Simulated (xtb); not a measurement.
The aim was a calculation of H5B3N3 (SMILES B1[N]BNBN1), doublet, geometry from GFN2-xTB, atoms displaced at random by about 0.06 Å a coordinate with GFN2-xTB (xtb).

The xtb input:
```
$ xtb mol.xyz --gfn 2 --chrg 0 --uhf 1 --opt --alpb acetonitrrile --json

# file mol.xyz
11

B     -0.98871373     1.12558239     0.26939825
N     -1.41388022    -0.11623795     0.16246145
B     -0.68392547    -1.31343571    -0.26274266
N      0.81422773    -1.13428147    -0.30197806
B      1.28779173     0.17365147    -0.02074280
N      0.37811321     1.36360576     0.24037807
H     -1.53053784     2.04891002     0.53169660
H     -1.28338528    -2.29070560    -0.57187518
H      1.26580028    -1.87259942    -0.47854384
H      2.55267599     0.17012502     0.01241001
H      0.94384064     2.18617096     0.55912236
```

It wrote (shortened):

```
   ID    Z sym.   atoms
    1    5 B      1, 3, 5
    2    7 N      2, 4, 6
    3    1 H      7-11

           -------------------------------------------------
          |                Calculation Setup                |
           -------------------------------------------------

########################################################################
[ERROR] Program stopped due to fatal error
-2- Could not setup defaults
-1- solv_model_loadInternalParam: solvent: 'acetonitrrile' is not parametrized
########################################################################
```

Find the mistake and give the fix.

The solvent name is misspelt. The program stops before any SCF cycle: `-1- solv_model_loadInternalParam: solvent: 'acetonitrrile' is not parametrized`. Mend: a solvent from the ALPB list, or none as in the mended run.
```diff
-$ xtb mol.xyz --gfn 2 --chrg 0 --uhf 1 --opt --alpb acetonitrrile --json
+$ xtb mol.xyz --gfn 2 --chrg 0 --uhf 1 --opt --json
```
The mended run converges to -15.12437 Eh.
